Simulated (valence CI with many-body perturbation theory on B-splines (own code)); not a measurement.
The numbers below are computed, except where a source is named.
## Level structure of Cn⁷⁺

Method: configuration interaction combined with many-body perturbation theory (CI+MBPT): five valence electrons over a frozen Dirac-Fock core [Rn] 5f14, a basis of 7 s, 7 p, 8 d, 6 f, 4 g, 1 h functions for each j, with the one-electron correlation potential Σ1 (screened to all orders), the two-electron term Σ2, the three-electron term Σ3, Breit, model QED; selected single and double excitations, second order for the rest, scaled by the run's own slope (own B-spline code, finite nucleus).

No measured levels were compared; by estimate terms of the open shell hold to 2 to 4 % of their energy, and close levels can change places; different configurations can be misplaced against each other by 1,000 to 8,000 cm⁻¹. Among the levels kept, up to 1600 cm⁻¹ of a level comes from second order outside the variational space, and about a tenth of that is noise between levels of different J, which matters for small intervals. The list stops below the first excitations out of the core. The start configuration was taken from a lighter ion of the sequence.

Levels 136 to 180 of 189, with energies above the lowest level, (6d3/2^4 6d5/2) J=5/2. "Leading %" is the weight of the configuration and term that name the level; weights of strongly mixed levels are sums over their largest components and can fall short. In the jj column 3d3/2^4 stands for four electrons in 3d with j = 3/2.

| No. | Configuration | Term | J | E (eV) | Leading % | g | Second component | Leading jj |
| --- | --- | --- | --- | --- | --- | --- | --- | --- |
| 136 | 6d⁴7p | ²D° | 5/2 | 31.141 | 20 | 1.140 | 12 % 6d⁴7p ⁴P° | 6d3/2^2 6d5/2^2 7p1/2 (85 %) |
| 137 | 6d³7s² | ⁴F | 9/2 | 31.401 | 52 | 1.145 | 41 % 6d³7s² ²H | 6d3/2 6d5/2^2 7s^2 (91 %) |
| 138 | 6d⁴7p | ⁴G° | 5/2 | 31.421 | 36 | 0.929 | 20 % 6d⁴7p ²F° | 6d3/2^2 6d5/2^2 7p1/2 (84 %) |
| 139 | 6d⁴7p | ²D° | 3/2 | 31.683 | 17 | 1.375 | 17 % 6d⁴7p ⁴P° | 6d3/2^4 7p3/2 (84 %) |
| 140 | 6d³7s7p | ⁶G° | 3/2 | 32.043 | 20 | 0.866 | 9 % 6d³7s7p ⁴F° | 6d3/2^2 6d5/2^2 7p1/2 (46 %) |
| 141 | 6d³7s² | ⁴P | 3/2 | 32.266 | 39 | 1.153 | 37 % 6d³7s² ²D | 6d3/2 6d5/2^2 7s^2 (92 %) |
| 142 | 6d⁴7p | ⁴D° | 7/2 | 32.299 | 28 | 1.254 | 21 % 6d⁴7p ²F° | 6d3/2^2 6d5/2^2 7p1/2 (72 %) |
| 143 | 6d⁴7p | ²G° | 9/2 | 32.470 | 28 | 1.174 | 18 % 6d⁴7p ⁴G° | 6d3/2^2 6d5/2^2 7p1/2 (78 %) |
| 144 | 6d³7s7p | ⁶G° | 3/2 | 32.529 | 26 | 0.731 | 13 % 6d³7s7p ⁴F° | 6d3/2^3 7s 7p1/2 (43 %) |
| 145 | 6d³7s² | ²H | 11/2 | 32.538 | 97 | 1.090 |  | 6d3/2 6d5/2^2 7s^2 (97 %) |
| 146 | 6d³7s² | ²P | 1/2 | 32.691 | 48 | 1.487 | 30 % 6d³7s² ⁴P | 6d3/2 6d5/2^2 7s^2 (78 %) |
| 147 | 6d³7s² | ²D | 5/2 | 32.964 | 35 | 1.191 | 28 % 6d³7s² ²F | 6d3/2 6d5/2^2 7s^2 (77 %) |
| 148 | 6d⁴7p | ²F° | 5/2 | 33.188 | 16 | 1.074 | 10 % 6d⁴7p ²D° | 6d3/2^2 6d5/2^2 7p1/2 (50 %) |
| 149 | 6d⁴7p | ⁴F° | 5/2 | 33.446 | 17 | 1.275 | 11 % 6d⁴7p ⁴P° | 6d3/2 6d5/2^3 7p1/2 (88 %) |
| 150 | 6d⁴7p | ²D° | 3/2 | 33.468 | 15 | 1.174 | 15 % 6d⁴7p ²P° | 6d3/2^2 6d5/2^2 7p1/2 (66 %) |
| 151 | 6d⁴7p | ²F° | 7/2 | 33.471 | 23 | 1.149 | 11 % 6d⁴7p ²G° | 6d3/2 6d5/2^3 7p1/2 (73 %) |
| 152 | 6d³7s² | ²D | 5/2 | 33.720 | 53 | 1.123 | 29 % 6d³7s² ²F | 6d3/2 6d5/2^2 7s^2 (88 %) |
| 153 | 6d³7s7p | ⁴D° | 1/2 | 33.750 | 30 | 0.331 | 22 % 6d³7s7p ⁶F° | 6d3/2^3 7s 7p1/2 (50 %) |
| 154 | 6d⁴7p | ⁴F° | 9/2 | 33.799 | 19 | 1.090 | 15 % 6d⁴7p ²H° | 6d3/2 6d5/2^3 7p1/2 (80 %) |
| 155 | 6d³7s² | ²F | 7/2 | 33.903 | 78 | 1.105 | 14 % 6d³7s² ²G | 6d3/2 6d5/2^2 7s^2 (90 %) |
| 156 | 6d³7s7p | ⁶G° | 5/2 | 33.991 | 20 | 1.041 | 8 % 6d⁴7p ²D° | 6d3/2^2 6d5/2^2 7p1/2 (38 %) |
| 157 | 6d⁴7p | ⁴D° | 1/2 | 34.166 | 31 | 0.631 | 22 % 6d⁴7p ²P° | 6d3/2 6d5/2^3 7p1/2 (55 %) |
| 158 | 6d⁴7p | ⁴F° | 3/2 | 34.173 | 41 | 0.795 | 14 % 6d⁴7p ⁴D° | 6d3/2 6d5/2^3 7p1/2 (80 %) |
| 159 | 6d⁴7p | ⁴G° | 7/2 | 34.180 | 21 | 1.094 | 15 % 6d⁴7p ⁴H° | 6d3/2 6d5/2^3 7p1/2 (89 %) |
| 160 | 6d⁴7p | ²H° | 11/2 | 34.326 | 28 | 1.101 | 15 % 6d⁴7p ⁴I° | 6d3/2 6d5/2^3 7p1/2 (94 %) |
| 161 | 6d³7s7p | ⁴D° | 3/2 | 34.518 | 21 | 1.244 | 16 % 6d³7s7p ⁶F° | 6d3/2^3 7s 7p1/2 (56 %) |
| 162 | 6d⁴7p | ⁴D° | 1/2 | 34.668 | 35 | 0.659 | 30 % 6d⁴7p ²P° | 6d3/2 6d5/2^3 7p1/2 (45 %) |
| 163 | 6d⁴7p | ²K° | 13/2 | 34.726 | 37 | 1.050 | 17 % 6d⁴7p ²I° | 6d3/2 6d5/2^3 7p1/2 (95 %) |
| 164 | 6d⁴7p | ⁴F° | 9/2 | 34.749 | 33 | 1.177 | 16 % 6d⁴7p ⁴G° | 6d3/2 6d5/2^3 7p1/2 (90 %) |
| 165 | 6d⁴7p | ⁴D° | 5/2 | 34.864 | 25 | 1.422 | 19 % 6d⁴7p ⁶D° | 6d3/2^3 6d5/2 7p3/2 (86 %) |
| 166 | 6d⁴7p | ⁴G° | 5/2 | 34.921 | 35 | 0.971 | 13 % 6d⁴7p ²D° | 6d3/2 6d5/2^3 7p1/2 (75 %) |
| 167 | 6d⁴7p | ⁶P° | 3/2 | 35.028 | 28 | 1.379 | 23 % 6d⁴7p ⁴F° | 6d3/2^3 6d5/2 7p3/2 (78 %) |
| 168 | 6d⁴7p | ²H° | 11/2 | 35.240 | 33 | 1.115 | 23 % 6d⁴7p ⁴G° | 6d3/2 6d5/2^3 7p1/2 (91 %) |
| 169 | 6d⁴7p | ⁴P° | 1/2 | 35.483 | 33 | 1.845 | 22 % 6d⁴7p ⁶D° | 6d3/2^3 6d5/2 7p3/2 (87 %) |
| 170 | 6d⁴7p | ²G° | 7/2 | 35.494 | 32 | 1.082 | 13 % 6d⁴7p ²F° | 6d3/2 6d5/2^3 7p1/2 (86 %) |
| 171 | 6d⁴7p | ⁴F° | 3/2 | 35.521 | 25 | 1.143 | 14 % 6d⁴7p ⁴S° | 6d3/2 6d5/2^3 7p1/2 (69 %) |
| 172 | 6d⁴7p | ⁴D° | 5/2 | 35.557 | 19 | 1.133 | 12 % 6d⁴7p ²D° | 6d3/2 6d5/2^3 7p1/2 (80 %) |
| 173 | 6d³7s² | ²D | 3/2 | 35.646 | 56 | 1.012 | 31 % 6d³7s² ²P | 6d3/2 6d5/2^2 7s^2 (74 %) |
| 174 | 6d³7s² | ²G | 9/2 | 36.097 | 53 | 1.147 | 29 % 6d³7s² ⁴F | 6d5/2^3 7s^2 (93 %) |
| 175 | 6d⁴7p | ⁶F° | 7/2 | 36.180 | 12 | 1.260 | 11 % 6d⁴7p ⁶D° | 6d3/2^3 6d5/2 7p3/2 (70 %) |
| 176 | 6d³7s7p | ⁶G° | 5/2 | 36.201 | 20 | 1.170 | 14 % 6d³7s7p ⁶F° | 6d3/2^2 6d5/2 7s 7p1/2 (61 %) |
| 177 | 6d⁴7p | ⁴P° | 1/2 | 36.257 | 31 | 2.078 | 17 % 6d³7s7p ⁶D° | 6d3/2 6d5/2^3 7p1/2 (53 %) |
| 178 | 6d⁴7p | ⁴G° | 11/2 | 36.375 | 32 | 1.182 | 18 % 6d⁴7p ²H° | 6d3/2^3 6d5/2 7p3/2 (89 %) |
| 179 | 6d⁴7p | ⁴F° | 5/2 | 36.409 | 22 | 1.267 | 14 % 6d⁴7p ⁴D° | 6d3/2^3 6d5/2 7p3/2 (76 %) |
| 180 | 6d⁴7p | ⁴D° | 3/2 | 36.428 | 22 | 1.368 | 11 % 6d⁴7p ⁴P° | 6d3/2^3 6d5/2 7p3/2 (70 %) |

Where two levels of one J and parity lie close, their mixing, g and order are uncertain.

The calculation behind this took 16 min (wall time) on one thread of Intel Xeon at 2.3 GHz. The host was shared, so the time is rough.
